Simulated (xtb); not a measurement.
xtb input (GFN1-xTB):

```bash
xtb mol.xyz --gfn 1 --sp --chrg 0 --uhf 1
```
mol.xyz:
```
2

Hg    -0.00000000    -0.00000000    -0.79628525
Br     0.00000000     0.00000000     1.82008056
```

Output:

```
-----------------------------------------------------------
     |                   =====================                   |
     |                           x T B                           |
     |                   =====================                   |
     |                         S. Grimme                         |
     |          Mulliken Center for Theoretical Chemistry        |
     |                    University of Bonn                     |
      -----------------------------------------------------------

   xtb is free software: you can redistribute it and/or modify it under
   the terms of the GNU Lesser General Public License as published by
   the Free Software Foundation, either version 3 of the License, or
   (at your option) any later version.

   xtb is distributed in the hope that it will be useful,
   but WITHOUT ANY WARRANTY; without even the implied warranty of
   MERCHANTABILITY or FITNESS FOR A PARTICULAR PURPOSE.  See the
   GNU Lesser General Public License for more details.

   Cite this work as:
   * C. Bannwarth, E. Caldeweyher, S. Ehlert, A. Hansen, P. Pracht,
     J. Seibert, S. Spicher, S. Grimme, WIREs Comput. Mol. Sci., 2020, 11,
     e01493. DOI: 10.1002/wcms.1493

   for GFN2-xTB:
   * C. Bannwarth, S. Ehlert and S. Grimme., J. Chem. Theory Comput., 2019,
     15, 1652-1671. DOI: 10.1021/acs.jctc.8b01176
   for GFN1-xTB:
   * S. Grimme, C. Bannwarth, P. Shushkov, J. Chem. Theory Comput., 2017,
     13, 1989-2009. DOI: 10.1021/acs.jctc.7b00118
   for GFN0-xTB:
   * P. Pracht, E. Caldeweyher, S. Ehlert, S. Grimme, ChemRxiv, 2019, preprint.
     DOI: 10.26434/chemrxiv.8326202.v1
   for GFN-FF:
   * S. Spicher and S. Grimme, Angew. Chem. Int. Ed., 2020, 59, 15665-15673.
     DOI: 10.1002/anie.202004239

   for ALPB and GBSA implicit solvation:
   * S. Ehlert, M. Stahn, S. Spicher, S. Grimme, J. Chem. Theory Comput.,
     2021, 17, 4250-4261. DOI: 10.1021/acs.jctc.1c00471

   for ddCOSMO and CPCM-X implicit solvation:
   * M. Stahn, S. Ehlert, S. Grimme, J. Phys. Chem. A,
     2023, XX, XXXX-XXXX. DOI: 10.1021/acs.jpca.3c04382

   for DFT-D4:
   * E. Caldeweyher, C. Bannwarth and S. Grimme, J. Chem. Phys., 2017,
     147, 034112. DOI: 10.1063/1.4993215
   * E. Caldeweyher, S. Ehlert, A. Hansen, H. Neugebauer, S. Spicher,
     C. Bannwarth and S. Grimme, J. Chem. Phys., 2019, 150, 154122.
     DOI: 10.1063/1.5090222
   * E. Caldeweyher, J.-M. Mewes, S. Ehlert and S. Grimme, Phys. Chem. Chem. Phys.
     2020, 22, 8499-8512. DOI: 10.1039/D0CP00502A

   for sTDA-xTB:
   * S. Grimme and C. Bannwarth, J. Chem. Phys., 2016, 145, 054103.
     DOI: 10.1063/1.4959605

   in the mass-spec context:
   * V. Asgeirsson, C. Bauer and S. Grimme, Chem. Sci., 2017, 8, 4879.
     DOI: 10.1039/c7sc00601b
   * J. Koopman and S. Grimme, ACS Omega 2019, 4, 12, 15120-15133.
     DOI: 10.1021/acsomega.9b02011

   for metadynamics refer to:
   * S. Grimme, J. Chem. Theory Comput., 2019, 155, 2847-2862
     DOI: 10.1021/acs.jctc.9b00143

   for SPH calculations refer to:
   * S. Spicher and S. Grimme, J. Chem. Theory Comput., 2021, 17, 1701-1714
     DOI: 10.1021/acs.jctc.0c01306

   for ONIOM refer to:
   * C. Plett, A. Katbashev, S. Ehlert, S. Grimme, M. Bursch,
     Phys. Chem. Chem. Phys., 2023, 25, 17860-17868. DOI: 10.1039/D3CP02178E

   for DIPRO refer to:
   * J. Kohn, N. Gildemeister, S. Grimme, D. Fazzi, A. Hansen,
     J. Chem. Phys., 2023, just accepted.

   for PTB refer to:
   * S. Grimme, M. Mueller, A. Hansen, J. Chem. Phys., 2023, 158, 124111.
     DOI: 10.1063/5.0137838

   with help from (in alphabetical order)
   P. Atkinson, C. Bannwarth, F. Bohle, G. Brandenburg, E. Caldeweyher
   M. Checinski, S. Dohm, S. Ehlert, S. Ehrlich, I. Gerasimov, C. Hölzer
   A. Katbashev, J. Kohn, J. Koopman, C. Lavigne, S. Lehtola, F. März, M. Müller,
   F. Musil, H. Neugebauer, J. Pisarek, C. Plett, P. Pracht, F. Pultar,
   J. Seibert, P. Shushkov, S. Spicher, M. Stahn, M. Steiner, T. Strunk,
   J. Stückrath, T. Rose, and J. Unsleber

   ID    Z sym.   atoms
    1   80 Hg     1
    2   35 Br     2

           -------------------------------------------------
          |                Calculation Setup                |
           -------------------------------------------------

           -------------------------------------------------
          |                 G F N 1 - x T B                 |
           -------------------------------------------------

        Reference                      10.1021/acs.jctc.7b00118
      * Hamiltonian:
        H0-scaling (s, p, d)           1.850000    2.250000    2.000000
        zeta-weighting                 0.000000
      * Dispersion:
        s8                             2.400000
        a1                             0.630000
        a2                             5.000000
        s9                             0.000000
      * Repulsion:
        kExp                           1.500000
        rExp                           1.000000
      * Coulomb:
        alpha                          2.000000
        third order                    atomic
        anisotropic                    false
      * Halogen bond correction:
        rad-scale                      1.300000
        damping                        0.440000

          ...................................................
          :                      SETUP                      :
          :.................................................:
          :  # basis functions                  14          :
          :  # atomic orbitals                  13          :
          :  # shells                            5          :
          :  # electrons                         9          :
          :  # halogen bonds                     0          :
          :  max. iterations                   250          :
          :  Hamiltonian                  GFN1-xTB          :
          :  restarted?                      false          :
          :  GBSA solvation                  false          :
          :  PC potential                    false          :
          :  electronic temp.          300.0000000     K    :
          :  accuracy                    1.0000000          :
          :  -> integral cutoff          0.2500000E+02      :
          :  -> integral neglect         0.1000000E-07      :
          :  -> SCF convergence          0.1000000E-05 Eh   :
          :  -> wf. convergence          0.2000000E-04 e    :
          :  Broyden damping             0.4000000          :
          :  net charge                          0          :
          :  unpaired electrons                  1          :
          ...................................................

 iter      E             dE          RMSdq      gap      omega  full diag
   1     -4.5450681 -0.454507E+01  0.839E+00    3.84       0.0  T
   2     -4.7001999 -0.155132E+00  0.491E+00    5.92       1.0  T
   3     -4.7587275 -0.585276E-01  0.644E-01    5.84       1.0  T
   4     -4.7587879 -0.604220E-04  0.369E-01    5.84       1.0  T
   5     -4.7588276 -0.396485E-04  0.469E-03    5.82      15.1  T
   6     -4.7588276  0.246934E-09  0.272E-03    5.82      26.0  T
   7     -4.7588276 -0.952046E-09  0.177E-04    5.82     400.5  T
   8     -4.7588276 -0.849099E-12  0.494E-05    5.82    1431.6  T

   *** convergence criteria satisfied after 8 iterations ***

         #    Occupation            Energy/Eh            Energy/eV
      -------------------------------------------------------------
         1        2.0000           -0.6987546             -19.0141
         2        2.0000           -0.5229496             -14.2302
         3        2.0000           -0.4369911             -11.8911
         4        2.0000           -0.4369911             -11.8911
         5        1.0000           -0.3844885             -10.4625 (HOMO)
         6                         -0.1704996              -4.6395 (LUMO)
         7                         -0.1704996              -4.6395
         8                         -0.0873915              -2.3780
         9                         -0.0855738              -2.3286
        10                         -0.0855738              -2.3286
       ...                                ...                  ...
        13                          0.1215166               3.3066
      -------------------------------------------------------------
                  HL-Gap            0.2139889 Eh            5.8229 eV
             Fermi-level           -0.3439586 Eh           -9.3596 eV

 SCC (total)                   0 d,  0 h,  0 min,  0.002 sec
 SCC setup                      ...        0 min,  0.000 sec (  5.339%)
 Dispersion                     ...        0 min,  0.000 sec (  1.960%)
 classical contributions        ...        0 min,  0.000 sec (  0.908%)
 integral evaluation            ...        0 min,  0.001 sec ( 24.090%)
 iterations                     ...        0 min,  0.001 sec ( 41.561%)
 molecular gradient             ...        0 min,  0.000 sec ( 18.813%)
 printout                       ...        0 min,  0.000 sec (  6.816%)

         :::::::::::::::::::::::::::::::::::::::::::::::::::::
         ::                     SUMMARY                     ::
         :::::::::::::::::::::::::::::::::::::::::::::::::::::
         :: total energy              -4.757759958535 Eh    ::
         :: gradient norm              0.005489299945 Eh/a0 ::
         :: HOMO-LUMO gap              5.822933646921 eV    ::
         ::.................................................::
         :: SCC energy                -4.758827591812 Eh    ::
         :: -> electrostatic           0.006053828215 Eh    ::
         :: repulsion energy           0.001507119083 Eh    ::
         :: dispersion energy         -0.000439485807 Eh    ::
         :: halogen bond corr.         0.000000000000 Eh    ::
         :: add. restraining           0.000000000000 Eh    ::
         :: total charge               0.000000000001 e     ::
         :::::::::::::::::::::::::::::::::::::::::::::::::::::

           -------------------------------------------------
          |                Property Printout                |
           -------------------------------------------------

    * Orbital Energies and Occupations

         #    Occupation            Energy/Eh            Energy/eV
      -------------------------------------------------------------
         1        2.0000           -0.6987546             -19.0141
         2        2.0000           -0.5229496             -14.2302
         3        2.0000           -0.4369911             -11.8911
         4        2.0000           -0.4369911             -11.8911
         5        1.0000           -0.3844885             -10.4625 (HOMO)
         6                         -0.1704996              -4.6395 (LUMO)
         7                         -0.1704996              -4.6395
         8                         -0.0873915              -2.3780
         9                         -0.0855738              -2.3286
        10                         -0.0855738              -2.3286
        11                         -0.0514573              -1.4002
        12                         -0.0514573              -1.4002
        13                          0.1215166               3.3066
      -------------------------------------------------------------
                  HL-Gap            0.2139889 Eh            5.8229 eV
             Fermi-level           -0.3439586 Eh           -9.3596 eV

  Mulliken/CM5 charges         n(s)   n(p)   n(d)
     1Hg    0.09466  0.11756   1.615  0.290  0.000
     2Br   -0.09466 -0.11756   1.952  5.130  0.013

Wiberg/Mayer (AO) data.
largest (>0.10) Wiberg bond orders for each atom

 ---------------------------------------------------------------------------
     #   Z sym  total        # sym  WBO       # sym  WBO       # sym  WBO
Note: The following floating-point exceptions are signalling: IEEE_DENORMAL
normal termination of xtb
 ---------------------------------------------------------------------------
     1  80 Hg   0.928 --     2 Br   0.928
     2  35 Br   0.928 --     1 Hg   0.928
 ---------------------------------------------------------------------------

Topologies differ in total number of bonds
Writing topology from bond orders to xtbtopo.mol

 dipole moment from electron density (au)
     X       Y       Z
   0.0000  -0.0000  -0.5114  total (Debye):    1.300

           -------------------------------------------------
          | TOTAL ENERGY               -4.757759958535 Eh   |
          | GRADIENT NORM               0.005489299945 Eh/α |
          | HOMO-LUMO GAP               5.822933646921 eV   |
           -------------------------------------------------

------------------------------------------------------------------------
------------------------------------------------------------------------
 total:
 SCF:
```
